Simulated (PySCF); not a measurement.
# Telling isomers of C7H8NP apart by NMR

How the numbers were obtained: geometry: GFN2-xTB, NMR shieldings at PBE0/pcSseg-1/GIAO, in PySCF 2.14 (no solvent model, equivalent nuclei averaged, non-relativistic Hamiltonian, a single conformation).

References, each an isolated molecule treated in the same way: TMS for 1H (σref 31.72), 13C (σref 186.93). Splittings of carbon signals by F and P are missing where no couplings were computed. Where no couplings were computed, multiplicities follow the n + 1 count of equivalent neighbours, and m marks all less simple cases (inequivalent or close neighbours, rings, F or P nearby). Shifts are as computed. Against solution values, carbons near 30 ppm lie about +3 ppm off and those near 130 ppm about +5 ppm. Of 1211 compounds with measured shifts, 218 miss one by over three times the rms of a fit or turn the order of signals round; such compounds aren't used in these exercises.

(1) Tabulate the signals of `C=Cc1pcncc1C`, `C/C=P/c1cccnc1`, `C#CCn1cpc(C)c1`, `c1cc(P2CC2)ccn1`, `C=Cc1ncpcc1C`, `C=Cc1pccn1C=C` and their relative energies.

(2) What is the quickest way to tell C#CCn1cpc(C)c1 from C=Cc1pccn1C=C?

(3) What is the quickest way to tell C=Cc1pcncc1C from C/C=P/c1cccnc1?

(4) What is the quickest way to tell C=Cc1pcncc1C from C=Cc1ncpcc1C?

Answers

(1) 
| SMILES | carbon types | δC | δH | E rel. (kcal/mol) |
| --- | --- | --- | --- | --- |
| C=Cc1pcncc1C | 2×C 3×CH 1×CH2 1×CH3 | 188.6, 183.2, 156.9, 142.0, 133.9, 125.5, 21.8 | 10.50 (m, 1H), 8.94 (m, 1H), 7.78 (m, 1H), 7.35 (m, 1H), 5.84 (m, 1H), 2.47 (s, 3H) | 8.1 |
| C/C=P/c1cccnc1 | 1×C 5×CH 1×CH3 | 216.7, 156.9, 154.8, 148.2, 144.1, 127.2, 26.5 | 9.16 (m, 1H), 8.89 (m, 1H), 8.88 (d, 1H), 7.88 (m, 1H), 7.33 (m, 1H), 2.55 (m, 3H) | 4.1 |
| C#CCn1cpc(C)c1 | 2×C 3×CH 1×CH2 1×CH3 | 160.8, 153.3, 132.0, 84.0, 81.7, 43.5, 18.1 | 7.93 (m, 1H), 7.15 (m, 1H), 4.72 (d, 2H), 2.62 (m, 3H), 1.87 (t, 1H) | 34.3 |
| c1cc(P2CC2)ccn1 | 1×C 4×CH 2×CH2 | 163.8, 154.8, 133.0, 11.3 | 8.78 (m, 2H), 7.56 (m, 2H), 1.14 (m, 4H) | 0.0 |
| C=Cc1ncpcc1C | 2×C 3×CH 1×CH2 1×CH3 | 187.2, 176.7, 154.9, 139.3, 134.5, 132.9, 26.5 | 10.50 (m, 1H), 9.43 (m, 1H), 7.78 (m, 1H), 7.22 (m, 1H), 6.16 (m, 1H), 2.61 (s, 3H) | 4.7 |
| C=Cc1pccn1C=C | 1×C 4×CH 2×CH2 | 175.6, 138.1, 137.5, 133.7, 131.3, 119.8, 108.1 | 7.61 (m, 1H), 7.39 (m, 1H), 7.24 (m, 1H), 6.84 (m, 1H), 6.83 (m, 1H), 5.48 (m, 1H), 5.40 (m, 1H), 5.17 (m, 1H) | 16.6 |

Energies are electronic energies at PBE0/pcSseg-1 on these geometries, without zero-point or thermal terms, each for the one conformer computed, which needn't be the lowest.

(2) Both give the same number of carbon signals, but DEPT or the intensities differ. The first has an alkyne carbon (C) at 84.0 ppm, the second a terminal =CH2 carbon at 119.8 ppm. Their most deshielded carbons lie at 160.8 and 175.6 ppm.

(3) Both give the same number of carbon signals, but DEPT or the intensities differ. The first has a terminal =CH2 carbon at 125.5 ppm, the second a carbon double-bonded to a heavier main-group atom (CH) at 216.7 ppm. Their most deshielded carbons lie at 188.6 and 216.7 ppm. In the proton spectra the most deshielded non-exchanging signals are 10.50 (m, 1H) and 9.16 (m, 1H).

(4) Both give the same number of carbon signals, with the same numbers of each carbon type, so the positions decide. The first has a substituted aromatic carbon (C) at 183.2 ppm, the second a substituted aromatic carbon next to a ring nitrogen (C) at 154.9 ppm. Their most deshielded carbons lie at 188.6 and 187.2 ppm.

Time and hardware: 6 timed runs behind this (PBE0/pcSseg-1 NMR shielding; inputs of 17 atoms) needed 30 s to 1.9 min of wall time each (median 68 s), on one thread of Arm Neoverse V1 or Arm Neoverse V2 (where recorded). Some hosts were shared with other jobs, which can slow a run.
